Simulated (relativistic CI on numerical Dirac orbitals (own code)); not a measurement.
## Level scheme of Ra29+

These numbers are calculated, not measured: Dirac-Coulomb-Breit CI, orbitals from a KLI potential per configuration, QED by a radiative potential, unscaled Slater integrals (own radial code, finite nucleus).

Configuration list (outside the closed core [Ar] 3d10): 4s2.4p6.4d10.4f13, 4s2.4p6.4d10.4f12.5s, 4s2.4p6.4d10.4f11.5s2, 4s2.4p6.4d9.4f14, 4s2.4p6.4d10.4f12.5p, 4s2.4p6.4d10.4f11.5s.5p, 4s2.4p6.4d10.4f11.5p2, 4s2.4p6.4d10.4f12.5d, 4s2.4p6.4d10.4f11.5s.5d, 4s2.4p5.4d10.4f14, 4s2.4p6.4d9.4f12.5s2, 4s2.4p6.4d10.4f12.6s, 4s.4p6.4d10.4f14, 4s2.4p6.4d9.4f13.5p, 4s2.4p6.4d8.4f14.5s, 4s2.4p6.4d10.4f12.5g. Levels of other configurations are missing.

The lowest level is 4s2.4p6.4d10.4f13 2F°_7/2, with 100 % of that term; Hund's rules for 4s2.4p6.4d10.4f13 give 2F° with J = 7/2, in agreement.

| No. | Configuration | Term | J | E (eV) | % | Landé g | Lifetime (s) | jj configuration (%) |
| --- | --- | --- | --- | --- | --- | --- | --- | --- |
| 1 | 4s2.4p6.4d10.4f13 | 2F° | 7/2 | 0.000 | 100 | 1.139 |  | 4f7/2^7 (100) |
| 2 | 4s2.4p6.4d10.4f13 | 2F° | 5/2 | 8.507 | 100 | 0.852 | 2.02e-04 | 4f5/2^5 4f7/2^8 (100) |
| 3 | 4s2.4p6.4d10.4f12.5s | 4H | 13/2 | 120.205 | 97 | 1.222 |  | 4f7/2^6 5s (96) |
| 4 | 4s2.4p6.4d10.4f12.5s | 2H | 11/2 | 121.652 | 56 | 1.097 |  | 4f7/2^6 5s (94) |
| 5 | 4s2.4p6.4d10.4f12.5s | 4F | 9/2 | 121.992 | 65 | 1.245 | 1.87e-05 | 4f7/2^6 5s (100) |
| 6 | 4s2.4p6.4d10.4f12.5s | 2G | 7/2 | 122.891 | 39 | 1.030 | 5.16e-06 | 4f7/2^6 5s (98) |
| 7 | 4s2.4p6.4d10.4f12.5s | 2D | 3/2 | 127.114 | 49 | 0.730 | 2.26e-05 | 4f7/2^6 5s (88) |
| 8 | 4s2.4p6.4d10.4f12.5s | 2D | 5/2 | 127.128 | 49 | 1.209 | 1.18e-05 | 4f7/2^6 5s (92) |
| 9 | 4s2.4p6.4d10.4f12.5s | 4H | 9/2 | 128.841 | 78 | 0.971 | 1.46e-04 | 4f5/2^5 4f7/2^7 5s (99) |
| 10 | 4s2.4p6.4d10.4f12.5s | 4H | 11/2 | 129.006 | 59 | 1.111 | 1.31e-04 | 4f5/2^5 4f7/2^7 5s (98) |
| 11 | 4s2.4p6.4d10.4f12.5s | 4F | 7/2 | 130.208 | 59 | 1.046 | 1.93e-05 | 4f5/2^5 4f7/2^7 5s (98) |
| 12 | 4s2.4p6.4d10.4f12.5s | 2G | 9/2 | 130.783 | 38 | 1.102 | 1.58e-05 | 4f5/2^5 4f7/2^7 5s (100) |
| 13 | 4s2.4p6.4d10.4f12.5s | 4F | 5/2 | 131.264 | 59 | 0.985 | 2.08e-05 | 4f5/2^5 4f7/2^7 5s (96) |
| 14 | 4s2.4p6.4d10.4f12.5s | 2F | 7/2 | 131.483 | 59 | 1.067 | 3.09e-06 | 4f5/2^5 4f7/2^7 5s (96) |
| 15 | 4s2.4p6.4d10.4f12.5s | 4P | 1/2 | 134.680 | 65 | 2.287 |  | 4f7/2^6 5s (86) |
| 16 | 4s2.4p6.4d10.4f12.5s | 4P | 5/2 | 135.458 | 55 | 1.279 | 1.98e-05 | 4f5/2^5 4f7/2^7 5s (89) |
| 17 | 4s2.4p6.4d10.4f12.5s | 4F | 3/2 | 135.701 | 40 | 1.040 | 2.26e-05 | 4f5/2^5 4f7/2^7 5s (75) |
| 18 | 4s2.4p6.4d10.4f12.5s | 2I | 13/2 | 137.329 | 97 | 1.078 | 3.59e-04 | 4f5/2^5 4f7/2^7 5s (96) |
| 19 | 4s2.4p6.4d10.4f12.5s | 2I | 11/2 | 137.377 | 96 | 0.925 | 3.91e-04 | 4f5/2^5 4f7/2^7 5s (96) |
| 20 | 4s2.4p6.4d10.4f12.5s | 4H | 7/2 | 137.980 | 57 | 0.774 | 4.92e-06 | 4f5/2^4 4f7/2^8 5s (96) |
| 21 | 4s2.4p6.4d10.4f12.5s | 4P | 3/2 | 138.449 | 69 | 1.564 | 7.68e-05 | 4f5/2^5 4f7/2^7 5s (95) |
| 22 | 4s2.4p6.4d10.4f12.5s | 2H | 9/2 | 138.854 | 49 | 0.987 | 1.89e-05 | 4f5/2^4 4f7/2^8 5s (98) |
| 23 | 4s2.4p6.4d10.4f12.5s | 2P | 1/2 | 139.684 | 78 | 1.079 |  | 4f5/2^5 4f7/2^7 5s (96) |
| 24 | 4s2.4p6.4d10.4f12.5s | 2D | 5/2 | 143.282 | 49 | 1.196 | 4.84e-06 | 4f5/2^4 4f7/2^8 5s (92) |
| 25 | 4s2.4p6.4d10.4f12.5s | 2D | 3/2 | 143.527 | 46 | 0.914 | 1.52e-05 | 4f5/2^4 4f7/2^8 5s (81) |
| 26 | 4s2.4p6.4d10.4f12.5s | 2S | 1/2 | 154.560 | 74 | 1.961 | 3.45e-05 | 4f5/2^4 4f7/2^8 5s (90) |
| 27 | 4s2.4p6.4d10.4f12.5p | 4G° | 11/2 | 181.971 | 60 | 1.200 | 2.82e-11 | 4f7/2^6 5p1/2 (96) |
| 28 | 4s2.4p6.4d10.4f12.5p | 2I° | 13/2 | 182.738 | 44 | 1.117 | 2.89e-11 | 4f7/2^6 5p1/2 (96) |
| 29 | 4s2.4p6.4d10.4f12.5p | 2F° | 7/2 | 183.737 | 32 | 1.192 | 2.83e-11 | 4f7/2^6 5p1/2 (100) |
| 30 | 4s2.4p6.4d10.4f12.5p | 2G° | 9/2 | 184.246 | 35 | 1.086 | 2.86e-11 | 4f7/2^6 5p1/2 (100) |

Energies count from the lowest computed level; ° marks odd parity; lifetimes are radiative, by E1, M1, E2, M2 decay to levels of this space only; some are left blank where a channel outside the calculation adds to the decay or the decay crosses a small, uncertain gap. Filled j subshells are mostly left out of the jj labels.

The mean weight of the leading LS term, summed over parents, in these 30 levels is 62 %, and that of the leading jj configuration (from the same eigenvectors) 95 %, so jj coupling describes them better and the LS labels are nominal.

At this charge energies of transitions that change n are usually good to better than 1 %, and those within a shell (Δn = 0) to a few per cent.

LS names give the leading component of a level, which can be under half, so a name can repeat, a term be missing and a line seem to break the LS rules.

The calculation behind this took 3.1 s of wall time on one thread (processor not recorded).
